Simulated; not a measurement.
Results of a calculation; reference values are marked as such.
Q: Ionisation of the radium ion Ra3+, [Hg] 6p5, to Ra4+, [Hg] 6p4, under several functionals. Dirac Kohn-Sham, spin-unpolarised, spherical densities, finite nucleus; open shells are shared between the two j in proportion to 2j + 1; a radial shooting solver on a logarithmic mesh with Libxc functionals. Known Delta-SCF values: B86b exchange with PBE correlation 44.868 eV; OLYP 44.855 eV. What does PW91 give, and what is its highest occupied eigenvalue?

A: 44.931 eV by Delta-SCF; the 6p3/2 eigenvalue is -37.415 eV. NIST: 41 eV (theoretical).

Beside tabulated values, note that spin-unpolarised runs miss the spin-polarisation part of the exchange energy of open shells.

Run times: 8 timed runs behind this needed 0.17 to 0.18 s of wall time each (median 0.17 s), on one thread (processor not recorded).
